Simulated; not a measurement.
The numbers below are computed, except where a source is named.
Species: the promethium ion Pm19+. Configuration: [Kr] 4d6.

Code: a radial shooting solver on a logarithmic mesh with Libxc functionals. Model: scalar-relativistic Kohn-Sham, AM05, spin-polarised, spherical densities, finite nucleus; open shells are filled with parallel spins first (spin-orbit coupling, left out, can overturn this in heavy ions); Fermi nuclear charge, rms radius 4.962 fm.

Energy parts (hartree):
| part | energy |
|---|---|
| total | -9874.4726 |
| kinetic | 10538.6143 |
| electron-nucleus | -23248.6990 |
| Hartree | 3039.6632 |
| exchange-correlation | -204.0511 |

Orbitals (lengths in bohr, moments of r in powers of bohr; <r^-3> diverges for s and p1/2; r(max) is where P^2 peaks):
orbital,occ.,eigenvalue (hartree),r(max),<r^4>,<r^-3>,<1/r>
1s up,1,-1670.960,0.01480,1.421e-06,-,67.37
1s down,1,-1670.957,0.01480,1.421e-06,-,67.37
2s up,1,-286.9366,0.08386,0.0002298,-,15.58
2s down,1,-286.8413,0.08385,0.0002298,-,15.58
2p up,3,-258.2784,0.06764,0.0001697,9566,14.66
2p down,3,-258.2015,0.06763,0.0001696,9570,14.66
3s up,1,-76.39482,0.2385,0.008977,-,5.709
3s down,1,-76.33453,0.2385,0.008946,-,5.711
3p up,3,-67.39719,0.2335,0.009329,1979,5.393
3p down,3,-67.33199,0.2335,0.009289,1980,5.395
3d up,5,-55.11440,0.1911,0.007474,270.2,5.123
3d down,5,-55.02727,0.1912,0.007443,270.2,5.123
4s up,1,-28.10589,0.5391,0.1813,-,2.525
4s down,1,-27.85706,0.5389,0.1820,-,2.524
4p up,3,-24.97412,0.5575,0.2172,505.4,2.367
4p down,3,-24.72803,0.5573,0.2185,503.9,2.364
4d up,5,-20.55419,0.5678,0.2688,62.94,2.168
4d down,1,-20.31088,0.5678,0.2719,62.74,2.164
5s up,0,-14.02472,1.050,2.055,-,1.332
5s down,0,-13.91263,1.055,2.104,-,1.321
5p up,0,-12.76772,1.105,2.544,177.5,1.254
5p down,0,-12.66953,1.112,2.609,174.0,1.243

The highest occupied level is 4d down at -552.69 eV. Summed over all electrons, <r^2> = 6.948 bohr^2, which gives a Langevin (diamagnetic) susceptibility term of -5.5 x 10^-6 cm^3/mol. The density falls to 0.001 e/bohr^3 at r = 1.56 bohr. The spin density at the nucleus is -10.250 e/bohr^3 (1s -1.349, 2s -8.093, 3s -2.969, 4s 2.161).

The run behind this took 0.27 s on one thread (processor not recorded).
